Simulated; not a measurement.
Species: neutral francium. Configuration: [Xe] 4f14 5d10 6p6 7s1 7p2 (not the ground configuration).

All-electron calculation, non-relativistic Kohn-Sham, PW91, spin-unpolarised, spherical densities, point nucleus; relativity is left out, which matters for an element this heavy. Program: a radial shooting solver on a logarithmic mesh with Libxc functionals.

Energy parts (hartree):
total: -22479.6699
kinetic: 22474.7409
electron-nucleus: -53355.8316
Hartree: 8800.9946
exchange-correlation: -399.5737

Orbitals (lengths in bohr, moments of r in powers of bohr):
orbital  occ.  eigenvalue (hartree)       <r^4>
1s          2             -3286.018   4.108e-07
2s          2             -562.4975  0.00006495
2p          6             -543.0493  0.00004040
3s          2             -138.4820    0.002132
3p          6             -129.0931    0.001862
3d         10             -111.5504    0.001206
4s          2             -33.35738     0.04344
4p          6             -29.12640     0.04542
4d         10             -21.27052     0.04938
4f         14             -10.49090     0.05821
5s          2              -6.95523      0.8707
5p          6              -5.41403       1.106
5d         10              -2.79054       2.120
6s          0              -1.17505       23.20
6p          6              -0.76615       39.12
6d          0              -0.20511       218.4
7s          1              -0.16979       898.1
7p          2              -0.09084        2077

The highest occupied level is 7p at -2.472 eV. The configuration is held as typed, so some empty levels lie below it. The density falls to 0.001 e/bohr^3 at r = 6.32 bohr.

Run on one thread of a shared host, so times are rough (Arm Neoverse V2): 0.14 s of CPU time, 0.14 s wall, 14 iterations on 2728 mesh points.
